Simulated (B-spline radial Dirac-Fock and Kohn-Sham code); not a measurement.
# Binding energies of Po²⁺ at several levels of theory

System: the Po²⁺ ion, [Xe] 4f14 5d10 6s1 6p3 (an excited configuration).

The density-functional columns are spherical, spin-unpolarised Dirac-Kohn-Sham results without Breit or QED terms: −ε is minus the orbital energy of the initial state and ΔSCF the difference of two total energies. The reference in the last column comes from multi-electron Dirac-Fock with separately optimised hole states, Breit and Lamb-shift corrections added in first order. All numbers are from an atomic code on a B-spline grid, in eV; a selection of levels is shown. The Kohn-Sham columns are given as differences from the reference. For the 1s level of heavy atoms much of the gap between ΔSCF and the reference is the Breit and QED part, -536.4 eV here; for other levels the error of the functional can be larger.

| level | LDA −ε − DF | LDA ΔSCF − DF | Dirac-Fock |
| --- | --- | --- | --- |
| K (1s) | -140.4 | +526.7 | 93124.1 |
| L1 (2s) | -177.4 | -51.4 | 16963.5 |
| L2 (2p1/2) | -117.5 | +46.1 | 16267.3 |
| L3 (2p3/2) | -143.0 | -9.3 | 13839.2 |
| M1 (3s) | -102.1 | -63.9 | 4190.6 |
| M2 (3p1/2) | -81.1 | -39.8 | 3878.9 |
| M3 (3p3/2) | -81.2 | -44.7 | 3327.9 |
| M4 (3d3/2) | -57.9 | -14.0 | 2824.6 |
| M5 (3d5/2) | -59.9 | -17.7 | 2710.1 |
| N1 (4s) | -58.9 | -41.0 | 1024.3 |
| N2 (4p1/2) | -49.8 | -31.9 | 887.8 |
| N3 (4p3/2) | -49.1 | -32.5 | 750.2 |
| N4 (4d3/2) | -35.7 | -19.1 | 528.6 |
| N5 (4d5/2) | -35.5 | -19.3 | 502.9 |
| N6 (4f5/2) | -16.0 | +0.2 | 212.4 |
| N7 (4f7/2) | -16.2 | -0.2 | 206.7 |
| O3 (5p3/2) | -16.5 | -7.6 | 135.5 |
| O4 (5d3/2) | -7.0 | +0.8 | 62.20 |
| O5 (5d5/2) | -7.0 | +0.7 | 58.71 |
| P1 (6s) | -4.7 | +0.7 | 39.93 |
| P2,3 (6p) | -2.6 | +1.8 | 25.10 |

Values without a named source are computed, but for edge energies of neutral atoms, which are taken from tables.
